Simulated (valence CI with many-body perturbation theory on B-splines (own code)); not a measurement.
Values are calculated unless marked as measured or tabulated.
# Th LXXVIII: magnetic and hyperfine properties of the levels

Level of theory: configuration interaction combined with many-body perturbation theory (CI+MBPT): three valence electrons over a frozen Dirac-Fock core [Ne], radial functions for each j: 11 s, 11 p, 9 d, 7 f, 5 g, 2 h, 1 i, with the one-electron correlation potential Σ1 (screened to all orders), the two-electron term Σ2, the three-electron term Σ3, Breit, model QED; selected single and double excitations, second order for the rest (own B-spline code, finite nucleus).

The last digits are not significant, and no measured levels were compared; by estimate large intervals hold to a few tenths of a per cent, small ones and those within an open d or f shell to about a per cent.

A/g_I is the dipole constant over the nuclear g factor μ/I (μ in nuclear magnetons, uniformly magnetised nucleus), B/Q the quadrupole constant per barn. Both hold the static response of the core; the bare values leave it out. Large factors of s and p1/2 electrons are usually good to 5 to 10 %; those of open d and f shells near neutrality can be off by tens of per cent, and small factors of p3/2, d and f electrons come from cancelling terms and can be off by a factor of two or in sign, in half-filled shells by more. B is blank for J = 1/2, where it vanishes, and for nearly pure S terms. Energies count from the lowest level.

Levels are named by their leading jj configuration (3d3/2^4 stands for four electrons in 3d with j = 3/2), which in mixed levels can hold well under half, so a name can repeat and another be missing. Letters in brackets count levels of one name in rising energy.

```csv
Level,E (× 10³ cm⁻¹),g,A/g_I (MHz),A/g_I bare,B/Q (MHz/b),B/Q bare
(3s^2 3p1/2) J=1/2,0.00,0.636,5650000,5560000,,
(3s 3p1/2^2) J=1/2,1883.3,2.035,1.59e+07,1.56e+07,,
(3s^2 3p3/2) J=3/2,7618.1,1.313,442000,440000,922000,912000
(3s 3p1/2 3p3/2) J=3/2 [a],9169.6,1.599,3240000,3190000,754000,746000
(3s 3p1/2 3p3/2) J=5/2,9364.6,1.317,4550000,4470000,823000,814000
(3s 3p1/2 3p3/2) J=3/2 [b],9547.6,0.967,588000,587000,356000,354000
(3s 3p1/2 3p3/2) J=1/2,9679.9,1.287,-6430000,-6300000,,
(3s^2 3d3/2) J=3/2,10077,0.834,25900,36000,249000,251000
(3s 3p1/2 3d3/2) J=3/2 [a],11318,0.702,-864000,-839000,300000,301000
(3p1/2^2 3p3/2) J=3/2,11483,1.067,743000,738000,602000,597000
(3s 3p1/2 3d3/2) J=5/2,11540,1.001,4440000,4370000,114000,119000
(3s^2 3d5/2) J=5/2,11582,1.183,131000,135000,186000,189000
(3s 3p1/2 3d3/2) J=1/2,11828,0.411,-6800000,-6660000,,
(3s 3p1/2 3d3/2) J=3/2 [b],11941,1.259,3670000,3610000,238000,237000
(3s 3p1/2 3d5/2) J=5/2 [a],13172,1.343,1460000,1440000,175000,177000
(3s 3p1/2 3d5/2) J=7/2,13333,1.222,3150000,3100000,97200,101000
(3s 3p1/2 3d5/2) J=5/2 [b],13437,1.027,-43800,-33700,174000,176000
(3s 3p1/2 3d5/2) J=3/2,13472,1.112,-4040000,-3960000,101000,103000
(3p1/2^2 3d3/2) J=3/2,13613,0.773,243000,244000,164000,168000
(3p1/2^2 3d5/2) J=5/2,15418,1.183,80000,90500,151000,154000
(3s 3p3/2^2) J=5/2,16900,1.434,3550000,3490000,107000,105000
(3s 3p3/2^2) J=1/2,17294,1.942,1.60e+07,1.57e+07,,
(3s 3p3/2^2) J=3/2,17367,1.182,-2670000,-2610000,-85600,-84600
(3p1/2 3p3/2^2) J=5/2,18901,1.186,2360000,2330000,54600,54200
(3p1/2 3p3/2^2) J=3/2,18987,1.423,275000,283000,-27900,-28000
(3s 3p3/2 3d3/2) J=1/2 [a],19142,1.569,1.09e+07,1.07e+07,,
(3s 3p3/2 3d3/2) J=3/2 [a],19167,1.249,917000,910000,33400,30200
(3s 3p3/2 3d3/2) J=1/2 [b],19202,1.226,1510000,1490000,,
(3s 3p3/2 3d3/2) J=7/2,19236,1.198,2550000,2510000,1060000,1050000
(3s 3p3/2 3d3/2) J=5/2 [a],19252,1.160,925000,918000,479000,473000
(3s 3p3/2 3d3/2) J=3/2 [b],19553,0.995,882000,874000,-459000,-454000
(3s 3p3/2 3d3/2) J=5/2 [b],19664,0.980,-326000,-311000,449000,449000
(3s 3p3/2 3d3/2) J=1/2 [c],19742,0.613,4080000,4010000,,
(3s 3p3/2 3d5/2) J=9/2,20577,1.313,1970000,1940000,1120000,1110000
(3s 3p3/2 3d5/2) J=5/2 [a],20806,1.336,3000000,2950000,-498000,-492000
(3s 3p3/2 3d5/2) J=7/2 [a],20884,1.260,1320000,1300000,490000,488000
(3s 3p3/2 3d5/2) J=3/2 [a],20932,1.129,-1540000,-1500000,-530000,-524000
(3p1/2 3p3/2 3d3/2) J=5/2 [a],20939,0.944,1500000,1480000,-65900,-63600
(3p1/2 3p3/2 3d3/2) J=3/2 [a],21029,0.879,876000,868000,-508000,-502000
(3p1/2 3p3/2 3d3/2) J=1/2 [a],21061,0.168,2830000,2770000,,
```

(1) Take the isotope of mass number 229, with I = 5/2, μ = 0.46 μN and Q = 3.11 b. What is the hyperfine structure of (3s^2 3d3/2) J=3/2?

## Answers

(1) From the table A = 4770 MHz, B = 775000 MHz. Shifts from the centre of gravity in MHz: F = 1: 517000, F = 2: -93000, F = 3: -427000, F = 4: 212000.

Time and hardware: the run behind this needed 83 s of wall time on one thread of Arm Neoverse V2. The host was shared, so the time is rough.
